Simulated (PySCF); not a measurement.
Ga(Cl)(OH)2(SH2) (ClGaH4O2S), SMILES S.[OH][Ga]([OH])[Cl] (of its parts, which are bonded in the computed structure), neutral, multiplicity 1.

Geometry: B3LYP-D3(BJ)/def2-SVP. The structure was generated by enumeration; whether it is a known compound was not checked. One conformer was computed; it need not be the lowest.

Method: B3LYP/def2-TZVP run with PySCF.

Symmetry labels are those of the subgroup Cs that the program uses (full group Cs).

Computed valence orbital energies around the gap with their symmetry:
| orbital | symmetry | energy (eV) |
|---|---|---|
| HOMO−7 | A' | -11.02 |
| HOMO−6 | A' | -9.78 |
| HOMO−5 | A" | -9.57 |
| HOMO−4 | A' | -8.97 |
| HOMO−3 | A' | -8.49 |
| HOMO−2 | A" | -8.37 |
| HOMO−1 | A" | -8.30 |
| HOMO | A' | -8.19 |
| LUMO | A' | -0.81 |
| LUMO+1 | A" | -0.72 |
| LUMO+2 | A' | -0.20 |
| LUMO+3 | A' | 0.66 |
